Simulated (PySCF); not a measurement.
One of the candidates below gave these computed data.

All candidates are C5H6N2O.

- NMR, other nuclei: isotropic shieldings of nuclei other than C and H, by class: -67 (1 N), 141 (1 N), -87 (1 O) ppm [GIAO PBE0/pcSseg-1]
- Rotational structure: rotational constants A, B, C: 3.211, 1.609, 1.118 GHz [GFN2-xTB]
- 13C NMR: chemical shifts (computed TMS as zero) by class: 164.1 (1 C), 157.2 (1 C), 121.5 (1 C), 106.5 (1 C), 25.9 (1 C) ppm [GIAO PBE0/pcSseg-1]
- UV, first state: lowest singlet excitation: 4.45 eV (279 nm, f = 0.010) [TDDFT CAM-B3LYP/def2-SVPD]
- UV, strongest line: among the 8 lowest singlet transitions: S3 at 5.99 eV (207 nm, f = 0.342) [TDDFT CAM-B3LYP/def2-SVPD]
- Dipole: 2.22 D [CAM-B3LYP/def2-SVPD]

Electronic properties: PySCF, gas phase, density fitting. Levels stand in brackets. Geometry: GFN2-xTB, one conformer, isolated molecule. Each NMR value is the plain mean over a class of atoms that symmetry, rotation or inversion makes alike.

Task: Which candidate is it?
A. `c1nnc(C2CC2)o1`
B. `CNC(=O)/C=C\C#N`
C. `Cn1ccc(C=O)n1`
D. `NCC#C/C=N\C=O`

Result: B. It is `CNC(=O)/C=C\C#N`. Numbering: `[CH3:1][NH:2][C:3](=[O:4])/[CH:5]=[CH:6]\[C:7]#[N:8]`. Its formula, C5H6N2O, gives 4 degrees of unsaturation: 0 rings and 4 π bonds in the structure found. 5 carbons fall into 5 classes; from least to most shielded: amide carbonyl carbon [C3] (164.1 ppm), alkene CH carbon [C5] (157.2 ppm), nitrile carbon [C7] (121.5 ppm), alkene CH carbon [C6] (106.5 ppm), N-methyl carbon [C1] (25.9 ppm). The other shieldings belong to: -67 ppm, nitrile nitrogen [N8]; 141 ppm, amide nitrogen [N2]; -87 ppm, amide oxygen [O4]. S1 is mainly HOMO−1→LUMO (weight 0.82); the largest Löwdin shares of the orbital it empties are 0.67 on the amide oxygen, 0.09 on the amide carbonyl carbon, 0.08 on an alkene CH carbon and 0.05 on the amide nitrogen, of the orbital it fills 0.27 on an alkene CH carbon, 0.22 on an alkene CH carbon, 0.13 on the nitrile nitrogen and 0.11 on the nitrile carbon. The optimised geometry has point group C1 and is an asymmetric top.

The others, at the same levels:
- `c1nnc(C2CC2)o1` fails: it has 4 carbon classes against 5; its computed 13C shifts are 174.9 (1 C), 157.2 (1 C), 11.2 (2 C), 10.8 (1 C) ppm, lowest singlet excitation is 5.85 eV (212 nm, f = 0.000) (against 4.45 eV) and strongest line among the 8 lowest singlet transitions is S2 at 6.42 eV (193 nm, f = 0.303) (against S3 at 5.99 eV).
- `NCC#C/C=N\C=O` fails: its computed 13C shifts are 168.7 (1 C), 138.9 (1 C), 111.7 (1 C), 84.5 (1 C), 36.0 (1 C) ppm, rotational constant A is 3.628 GHz (against 3.211 GHz) and smallest rotational constant is 0.826 GHz (against 1.118 GHz).
- `Cn1ccc(C=O)n1` fails: its computed 13C shifts are 191.1 (1 C), 157.6 (1 C), 135.3 (1 C), 113.6 (1 C), 40.0 (1 C) ppm and rotational constant A is 6.796 GHz (against 3.211 GHz).

Each candidate is one conformer, not necessarily the lowest. Dipoles, sizes and rotational constants follow the conformer. The torsions of the flexible species, by atom-mapped SMILES:
- `[CH3:1][NH:2][C:3](=[O:4])/[CH:5]=[CH:6]\[C:7]#[N:8]`: C1–N2–C3–O4 3°, N2–C3–C5–C6 33°
- `[cH:1]1[n:2][n:3][c:4]([CH:5]2[CH2:6][CH2:7]2)[o:8]1`: N3–C4–C5–C6 145°
- `[NH2:1][CH2:2][C:3]#[C:4]/[CH:5]=[N:6]\[CH:7]=[O:8]`: C5–N6–C7–O8 -83°, H–N1–C2–C3 60°, H–N1–C2–C3 -59°
- `[CH3:1][n:2]1[cH:3][cH:4][c:5]([CH:6]=[O:7])[n:8]1`: C4–C5–C6–O7 0°

Cost: 7 timed runs behind this (inputs of 14 atoms) needed 14 to 45 s of wall time each (median 21 s), on one thread of various AMD EPYC, Arm Neoverse and Intel Xeon processors (where recorded). Of these: PBE0/pcSseg-1 NMR shielding (4 runs), 14 to 21 s each; TDDFT CAM-B3LYP/def2-SVPD (2 runs), 40 to 44 s each. The times give a sense of scale, and aren't a controlled comparison. Some hosts were shared, so the times are rough.
